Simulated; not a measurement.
Species: Au2+. Configuration: [Xe] 4f14 5d9.

All-electron calculation, scalar-relativistic Kohn-Sham, r2SCAN, spin-unpolarised, spherical densities, finite nucleus; meta-GGA in the generalised Kohn-Sham scheme; Fermi nuclear charge, rms radius 5.4371 fm. Program: a radial shooting solver on a logarithmic mesh with Libxc functionals.

Energy parts (eV):
total: -517252.17
kinetic: 578457.77
electron-nucleus: -1285202.63
Hartree: 199349.47
exchange-correlation: -9856.77

Orbitals (lengths in bohr, moments of r in powers of bohr; <r^-3> diverges for s and p1/2):
orbital  occ.  eigenvalue (eV)       <r^4>      <r^2>      <r>  <r^-3>
1s          2        -80865.21   4.253e-07  0.0003934  0.01687       -
2s          2        -14314.31  0.00006230   0.005995  0.07112       -
2p          6        -12377.29  0.00005059   0.005048  0.06425   25490
3s          2        -3406.156    0.002246    0.03860   0.1837       -
3p          6        -2841.793    0.002472    0.03970   0.1850    5846
3d         10        -2237.157    0.001906    0.03294   0.1677   723.6
4s          2        -762.7549     0.05037     0.1869   0.4070       -
4p          6        -576.8950     0.06725     0.2132   0.4332    1402
4d         10        -352.4254     0.09341     0.2426   0.4582   152.1
5s          2        -132.1725       1.369     0.9700   0.9298       -
4f         14        -103.7173      0.1875     0.3014   0.4986   29.33
5p          6         -82.9445       2.536      1.296    1.071   234.4
5d          9         -27.5275       11.74      2.583    1.487   14.67
6s          0         -22.2496       64.69      6.584    2.420       -
6p          0         -13.8189       183.1      10.98    3.122   22.66

The highest occupied level is 5d at -27.527 eV. The density falls to 0.001 e/bohr^3 at r = 3.48 bohr. For comparison, the ionisation energy in NIST's Atomic Spectra Database is 30 eV (theoretical). In exact Kohn-Sham theory the highest level is minus the ionisation energy, but local and semilocal functionals leave it too shallow, through self-interaction and a potential that decays too fast; potentials with the right tail come closer. The electron density at the nucleus is 2.301e+06 e/bohr^3 (large components only). Summed over all electrons, <r^2> = 41.95 bohr^2, which gives a Langevin (diamagnetic) susceptibility term of -33.2 x 10^-6 cm^3/mol.

Beside tabulated values, note that spin-unpolarised runs miss the spin-polarisation part of the exchange energy of open shells.

Run time: the calculation behind this took 0.18 s of wall time on one thread (processor not recorded).
